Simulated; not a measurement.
Isolated molecules relaxed with PBE0-D4/def2-TZVP; ΔE leaves out vibrations. CCSD(T)/CBS is the MP2 limit (def2-TZVPP, def2-QZVPP) plus CCSD(T) − MP2 in def2-TZVPP, frozen cores. Functionals use def2-TZVPP. B3LYP here is the variant with VWN-RPA as its local correlation; programs differ in this. Each species was taken in one conformer, which may not be the lowest.

`FCO[SiH2]BCl` + `[SiH3]OCS` → `SCOBCl` + `FCO[SiH2][SiH3]`  (redistribution)

**Question.** Is it downhill or uphill in electronic energy at CCSD(T)/CBS, and by how much? (Estimate.)

**Answer.** The program gave: Downhill: ΔE = -0.78 eV.

**Question.** What do these levels give: B3LYP-D4, ωB97M-V, r2SCAN, HF/def2-QZVPP, MP2/def2-QZVPP, HF/CBS(def2)? (Estimate.)

**Answer.** Computed: B3LYP-D4 -0.83, ωB97M-V -0.81, r2SCAN -0.88, HF/def2-QZVPP -0.66, MP2/def2-QZVPP -0.77, HF/CBS(def2) -0.66 eV.

Largest T1 diagnostic among the species: 0.013.

From PBE to PBE0 (25 % exact exchange), in def2-TZVPP and without D4, ΔE moves by +0.04 eV. In def2-TZVPP, CCSD(T) changes the Hartree–Fock value by −0.14 eV (the triples alone add −0.03 eV) and MP2 changes it by −0.12 eV.

Wall-clock times of runs on species here (9 to 12 atoms): PBE0-D4/def2-TZVPP single point (4 runs), 2.6 to 3.8 s each; CCSD(T)/def2-TZVPP single point (4 runs), 63 s to 3.6 min each. They ran on 2 to 4 threads of various Arm Neoverse and Intel Xeon processors. The hosts were shared with other jobs. The program was a development build.
